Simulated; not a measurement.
Kinetic energies: the exact non-interacting value of the Kohn-Sham orbitals and orbital-free approximations, in hartree. Species: Au+ [Xe] 4f14 5d10; At2+ [Hg] 6p3; Ra2+ [Rn]; Te4+ [Kr] 4d10 5s2. Calculated with a radial shooting solver on a logarithmic mesh with Libxc functionals: non-relativistic Kohn-Sham, PBE, spin-polarised, spherical densities, point nucleus. Every spin shell is full or empty, so the densities are truly spherical. Functionals are evaluated on that one density, not self-consistently.

exact: Au+ 17864.5; At2+ 21265.0; Ra2+ 23092.8; Te4+ 6608.06
Thomas-Fermi: Au+ 17035; At2+ 20305; Ra2+ 22063; Te4+ 6262.1
von Weizsacker: Au+ 6352.0; At2+ 7375.8; Ra2+ 7916.5; Te4+ 2713.5
TF + vW: Au+ 23387; At2+ 27681; Ra2+ 29979; Te4+ 8975.6
TF + vW/9: Au+ 17740; At2+ 21125; Ra2+ 22942; Te4+ 6563.6
TF + vW/5: Au+ 18305; At2+ 21780; Ra2+ 23646; Te4+ 6804.8
LC94: Au+ 17866; At2+ 21273; Ra2+ 23102; Te4+ 6612.6
APBEK: Au+ 17871; At2+ 21278; Ra2+ 23107; Te4+ 6616.0
revAPBEK: Au+ 17896; At2+ 21306; Ra2+ 23137; Te4+ 6627.5
Perdew 92: Au+ 17742; At2+ 21126; Ra2+ 22944; Te4+ 6564.2
Thakkar: Au+ 17724; At2+ 21099; Ra2+ 22910; Te4+ 6569.5
Pearson: Au+ 17713; At2+ 21093; Ra2+ 22909; Te4+ 6548.0
LKT: Au+ 20719; At2+ 24575; Ra2+ 26641; Te4+ 7858.7
PG1: Au+ 20090; At2+ 23844; Ra2+ 25856; Te4+ 7590.1
DePristo-Kress: Au+ 17828; At2+ 21225; Ra2+ 23050; Te4+ 6601.6
Ernzerhof: Au+ 17778; At2+ 21168; Ra2+ 22988; Te4+ 6581.6

Timing: 4 timed runs behind this needed 0.21 to 0.3 s of wall time each, on one thread (processor not recorded).
